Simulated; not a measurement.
Q: Valence configurations of Ds (all share [Rn]). Calculated with a radial shooting solver on a logarithmic mesh with Libxc functionals: Dirac Kohn-Sham, PBE, spin-unpolarised, spherical densities, finite nucleus; open shells are shared between the two j in proportion to 2j + 1; Fermi nuclear charge, rms radius 6.05 fm (estimated from 0.836 A^(1/3) + 0.57 fm). Order these by energy: 5f13 6d9 7s2; 5f14 6d9 7s1; 5f14 6d8.5 7s1 7p0.5; 5f14 6d9 7s0.5 7p0.5; 5f12 6d9 7s1 7p2; 5f13.5 6d9.5 7s1; 5f14 6d8 7s1 7p1; 5f14 6d8.5 7s1.5; 5f14 6d10; 5f14 6d9.5 7s0.5.

A: From the lowest, in eV above it: 5f14 6d8.5 7s1.5 0.000; 5f14 6d9 7s1 1.038; 5f14 6d9.5 7s0.5 2.169; 5f14 6d10 3.388; 5f14 6d8.5 7s1 7p0.5 3.566; 5f14 6d9 7s0.5 7p0.5 4.516; 5f14 6d8 7s1 7p1 6.539; 5f13.5 6d9.5 7s1 26.179; 5f13 6d9 7s2 51.305; 5f12 6d9 7s1 7p2 125.88. A standard periodic table (an extrapolation for this element) lists [Rn] 5f14 6d9 7s1 as the ground configuration; this level of theory puts 5f14 6d8.5 7s1.5 lower, by 1.038 eV. The energies are those of spherical spin-averaged densities, not of single terms.

Run times: 10 timed runs behind this needed 0.15 to 0.18 s of wall time each (median 0.16 s), on one thread (processor not recorded).
